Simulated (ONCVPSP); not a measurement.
## uranium: ONCV pseudisation with PBE, scalar-relativistic reference atom.

ONCVPSP 4.0.1 input, shortened (lines: element, Z, core and valence counts, functional; n l f; lmax; l rc ep ncon nbas qcut; lloc lpopt rc5 dvloc0; l nproj debl; icmod fcfact rcfact), PBE, scalar-relativistic:

```
  U 92.00   13    5        4      upf
    1    0    2.00
    2    0    2.00
    2    1    6.00
    3    0    2.00
    3    1    6.00
    3    2   10.00
    4    0    2.00
    4    1    6.00
    4    2   10.00
    4    3   14.00
    5    0    2.00
    5    1    6.00
    5    2   10.00
    5    3    3.00
    6    0    2.00
    6    1    6.00
    6    2    2.00
    7    0    1.00
    3
    0    2.60    0.00    3    8    4.30
    1    3.00    0.00    4    9    3.70
    2    3.50    0.00    5   10    4.00
    3    1.85    0.00    5    9    8.90
    4    5    1.40    0.00
    0    2    2.50
    1    2    1.30
    2    2    0.70
    3    2    2.60
    1    0.45    0.00
```

Calculated quality:

```
Cutoffs needed             : 34 Ha and 39 Ha (the cutoffs (Ha) at which the residual kinetic energy of the hardest occupied pseudo-wave falls to 1 and 0.1 mHa per electron)
Ghost test                 : ghosts flagged at negative energy: s at -56.9 eV; GHOST(+) flagged for p at 31.5 eV, d at 80.6 eV; a true bound ghost makes a file unfit for plane-wave use
Largest excitation error   : -253 meV (all-electron minus pseudo) for 5f3 6s1 6p6 6d1 7s2, out of 4 test configurations
rms error of d²Exc/dni dnj : 5.48 mHa without and 1.55 mHa with the model core
```

Generation and tests took about 8.1 s on one core of a shared server CPU.
